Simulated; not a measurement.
Results of a calculation; reference values are marked as such.
All-electron atom: Nb III in [Kr] 4d3.

Level of theory: Dirac Kohn-Sham, LDA (Slater exchange, Perdew-Wang correlation), spin-unpolarised, spherical densities, finite nucleus; open shells are shared between the two j in proportion to 2j + 1; Fermi nuclear charge, rms radius 4.324 fm (a radial shooting solver on a logarithmic mesh with Libxc functionals).

Energy parts (eV):
part                       energy
total                 -103817.339
kinetic                107432.081
electron-nucleus      -250145.551
Hartree                 42005.614
exchange-correlation    -3109.482

Orbitals (lengths in bohr, moments of r in powers of bohr; <r^-3> diverges for s and p1/2; r(max) is where P^2 peaks; r(90%) holds 90 % of the orbital's charge):
\begin{tabular}{lrrrrrr}
orbital & occ. & eigenvalue (eV) & <r^-3> & r(90%) & <r> & r(max) \\ \hline
1s1/2 & 2 & -18790.41 & - & 0.0647 & 0.03613 & 0.02352 \\
2s1/2 & 2 & -2643.803 & - & 0.244 & 0.1579 & 0.1335 \\
2p1/2 & 2 & -2429.536 & - & 0.220 & 0.1347 & 0.1039 \\
2p3/2 & 4 & -2333.923 & 2208 & 0.226 & 0.1392 & 0.1076 \\
3s1/2 & 2 & -455.3596 & - & 0.657 & 0.4439 & 0.3962 \\
3p1/2 & 2 & -374.6280 & - & 0.666 & 0.4392 & 0.3834 \\
3p3/2 & 4 & -359.1202 & 362.5 & 0.681 & 0.4497 & 0.3927 \\
3d3/2 & 4 & -215.9685 & 52.20 & 0.692 & 0.4312 & 0.3322 \\
3d5/2 & 6 & -213.0784 & 49.88 & 0.697 & 0.4347 & 0.3350 \\
4s1/2 & 2 & -75.9851 & - & 1.68 & 1.154 & 1.029 \\
4p1/2 & 2 & -53.4827 & - & 1.89 & 1.270 & 1.102 \\
4p3/2 & 4 & -51.3133 & 50.79 & 1.93 & 1.300 & 1.127 \\
4d3/2 & 1.2 & -19.4425 & 3.749 & 2.91 & 1.847 & 1.443 \\
4d5/2 & 1.8 & -19.2411 & 3.562 & 2.93 & 1.862 & 1.455 \\
5s1/2 & 0 & -17.1896 & - & 4.34 & 3.014 & 2.708 \\
5p1/2 & 0 & -12.5190 & - & 5.14 & 3.550 & 3.172 \\
5p3/2 & 0 & -12.2429 & 6.525 & 5.23 & 3.615 & 3.237 \\
\end{tabular}

The highest occupied level is 4d5/2 at -19.241 eV. The electron density at the nucleus is 8.212e+04 e/bohr^3.

Run on one thread of a shared host, so times are rough (AMD EPYC 7R43 64-Core Processor): 0.12 s of CPU time, 0.12 s wall, 14 iterations on 2254 mesh points.
